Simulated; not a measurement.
`[SiH3][Sn]([Cl])([Cl])[Cl]` + `O[SiH3]` → `[SiH3]O[SiH3]` + `[Cl][SnH]([Cl])[Cl]` at 298.15 K and 1 bar (cleavage of the Si–Sn bond).

Gas-phase electronic energies from the program, PBE0-D4/def2-TZVP geometries. CCSD(T)/CBS adds triple-zeta CCSD(T) − MP2 to the extrapolated MP2 energy (def2 sets, frozen cores). Elements past krypton have def2 core potentials. For Sn outer-core shells are correlated without core-valence functions, which leaves a few kJ/mol of doubt a bond.

```csv
species,CCSD(T)/CBS energy (Eh),H − E (kJ/mol),S (J/(mol·K))
`[SiH3][Sn]([Cl])([Cl])[Cl]`,-1884.38944,101.5,415.5
`O[SiH3]`,-366.69042,113.5,257.8
`[SiH3]O[SiH3]`,-657.01000,162.1,332.2
`[Cl][SnH]([Cl])[Cl]`,-1594.09169,46.6,345.6
```

H − E and S are ideal-gas, rigid-rotor, harmonic terms from PBE0-D4/def2-TZVP. 1 Eh = 2625.50 kJ/mol, R = 8.31446 J/(mol·K).

Question: By hand: ΔE, ΔH, ΔS and ΔG.

Answer: ΔE = (-657.01000) + (-1594.09169) − (-1884.38944) − (-366.69042) = -0.02183 Eh = -57.3 kJ/mol. Δ(H − E) = 162.1 + 46.6 − 101.5 − 113.5 = -6.3, so ΔH = -63.6 kJ/mol. ΔS = 332.2 + 345.6 − 415.5 − 257.8 = 4.5 J/(mol·K). ΔG = -63.6 − 298.15 × (4.5)/1000 = -64.9 kJ/mol.

Question: By hand: the equilibrium constant, and the temperature at which ΔG would vanish if ΔH and ΔS stayed fixed.

Answer: log₁₀ K = −ΔG/(RT ln 10) = 11.4. ΔH and −TΔS have one sign here, so there is no such temperature.

The number of gas molecules stays the same, so ΔS is small and ΔH decides. A doubt of 5 kJ/mol in ΔE shifts log₁₀ K by 0.9 here. Modes under 60 cm⁻¹, often nearly free rotors, make the harmonic entropy too high. These are equilibria of isolated gas molecules and say nothing of rates. Largest T1 diagnostic: 0.011 (customary marks: 0.02 for closed shells, 0.045 for open ones).

ΔS is within the doubt of such terms, so its sign, and with it that verdict, could turn.

Wall-clock times of runs on species here (5 to 9 atoms): PBE0-D4/def2-TZVP relaxation (4 runs), 6 to 22 s each; PBE0-D4/def2-TZVP vibrational analysis (4 runs), 22 s to 2.2 min each. They ran on 2 to 4 threads of Arm Neoverse V2 or Intel Xeon at 2.6 GHz (where recorded). Some hosts were shared with other jobs. The program was a development build.
